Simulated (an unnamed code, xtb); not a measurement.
One start relaxed at several levels (xtb for GFN2-xTB, else the unnamed code in def2-TZVPD; correlated levels with the program's default frozen cores; the unnamed code runs restricted): [AlH2Cl2]−, start shape: tetrahedral.

```xyz
5

Al     0.0220     0.1594    -0.0250
H      0.4886     1.1484     1.0159
H     -0.2086     0.8769    -1.3331
Cl    -1.8684    -0.7807     0.6447
Cl     1.5663    -1.4039    -0.3027
```
Charge -1, spin multiplicity 1.

MP2 started from a stationary point reached with PBE/def2-TZVPD. Bonds are judged by distance (1.2 times the sum of covalent radii, 1.32 for bridging hydrogen, 1.5 where pieces are held stiffly; atoms across a flat four-ring of two O, N, S or halogen bridges, and doubly bridged s-block atoms, are not joined).

```tsv
level	first stationary point	lowering from it (kcal/mol)	final structure	point group	Al–Cl bonds (Å)	Al–H bonds (Å)	lowest mode (cm⁻¹)	rough cost (core-s, shared machine)
GFN2-xTB	minimum	0.0	same bonds, tetrahedral	C2v	2.103	1.586	133	-
PBE	minimum	0.0	same bonds, tetrahedral	C2v	2.226	1.620	135	30
PBE0	minimum	0.0	same bonds, tetrahedral	C2v	2.209	1.611	140	60
MP2	minimum	0.0	same bonds, tetrahedral	C2v	___	___	___	100 (from a pre-relaxed start)
```

Task: Estimate the withheld MP2 entries.

Result: 
- MP2, Al–Cl bonds (Å): 2.213
- MP2, Al–H bonds (Å): 1.604
- MP2, lowest mode (cm⁻¹): 142
